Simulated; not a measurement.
Values are calculated unless marked as measured or tabulated.
All-electron atom: No3+ in [Rn] 5f13. Level of theory: Dirac Kohn-Sham, BLYP, spin-unpolarised, spherical densities, finite nucleus; open shells fill j = l - 1/2 first; Fermi nuclear charge, rms radius 5.9 fm (estimated from 0.836 A^(1/3) + 0.57 fm) (a radial shooting solver on a logarithmic mesh with Libxc functionals).

Normalised radial functions P(r) = r R(r) (large component), r in bohr:

```
   r/bohr * 6p3/2, o 5f5/2 (the largest magnitude, 1.09, reaches the edge; | marks zero, & curves that meet)
 0.001029                             &
 0.001597                             &
  0.00246                             &
  0.00382                             &
 0.005931                             o*
  0.00921                             o *
   0.0143                             o  *
   0.0222                             o   *
  0.03448                             o   *
  0.05353                             * o
  0.08312                        *    |    o
   0.1291                         *   |          o
   0.2004                             |      *      o
   0.3111                             |   * o
   0.4831              o   *          |
   0.7501  o                         *|
    1.165        o                    |                    *
    1.808                    o        |                  *
    2.808                          o  |      *
     4.36                             o*
```

6p3/2: eigenvalue -50.487 eV, 4 radial nodes at r = 0.0547, 0.153, 0.344, 0.761 bohr, <r> = 1.58 bohr, 90 % of the charge inside 2.29 bohr. 5f5/2: eigenvalue -37.454 eV, 1 radial node at r = 0.354 bohr, <r> = 0.995 bohr, 90 % of the charge inside 1.58 bohr.

Cost: the run behind this took 0.22 s of wall time on one thread (processor not recorded).
